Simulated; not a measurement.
Reaction (substitution at a C–B bond): `BCC#C` + `O=CO` → `C#CCOC=O` + BH₃

Isolated molecules relaxed with PBE0-D4/def2-TZVP; ΔE leaves out vibrations. CCSD(T)/CBS is the MP2 limit (def2-TZVPP, def2-QZVPP) plus CCSD(T) − MP2 in def2-TZVPP, frozen cores. This one scheme is used for every species. DFT in def2-TZVPP. B3LYP here is the variant with VWN-RPA as its local correlation; programs differ in this. Each species was taken in one conformer, which may not be the lowest.

Question: Is it downhill or uphill in electronic energy at CCSD(T)/CBS, and by how much? (An estimate is asked.)

Answer: The calculation gave: Uphill: ΔE = +99.7 kJ/mol.

Question: What do these levels give: ωB97X-V, ωB97M-V, PBE, PBE0, B3LYP, HF/def2-TZVPP? (An estimate is asked.)

Answer: the program gave: ωB97X-V 97.1, ωB97M-V 102.1, PBE 107.9, PBE0 109.1, B3LYP 100.8, HF/def2-TZVPP 93.4 kJ/mol.

Largest T1 diagnostic among the species: 0.016.

The D4 term adds −3.5 kJ/mol with B3LYP and −2.1 kJ/mol with PBE0; it sums over pairs of atoms, weighted by their polarisabilities, and B3LYP, whose exchange is more repulsive, gets the larger term.

Wall-clock times of runs on species here (4 to 10 atoms): PBE0-D4/def2-TZVPP single point (4 runs), 0.45 to 3.2 s each; CCSD(T)/def2-QZVPP single point (2 runs), 4.6 s to 8 min each. They ran on 2 threads of various AMD EPYC and Intel Xeon processors (where recorded). Some hosts were shared with other jobs. The program was a development build.
